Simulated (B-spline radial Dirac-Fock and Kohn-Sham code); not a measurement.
**Radiative decay of the M4 hole in Cf⁶⁺**

System: the Cf⁶⁺ ion, configuration [Rn] 5f6.

Model: independent-particle radiative and Coulomb Auger rates from relativistic LDA hole-state orbitals, with Dirac-Fock energies. Program: a B-spline atomic structure program.

```
 line  multipole  energy (eV)  width (meV)  share (%)
M4-N2         E1       2856.4         10.9       3.96
M4-N3         E1       3189.7        0.869      0.317
M4-N6         E1       3948.6          246       89.4
M4-O2         E1       4146.4         2.67      0.971
M4-O3         E1       4230.6        0.216     0.0788
M4-P2         E1       4469.8        0.560      0.204
M4-O6         E1       4492.8         13.8       5.01
```

The listed lines hold 99.9 % of the radiative rate. The radiative width is 0.275 eV in the length form and 0.277 eV in the velocity form; the two differ because the transition energies are not eigenvalue differences of the potential that gave the orbitals.

Values without a named source are computed, but for edge energies of neutral atoms, which are taken from tables.
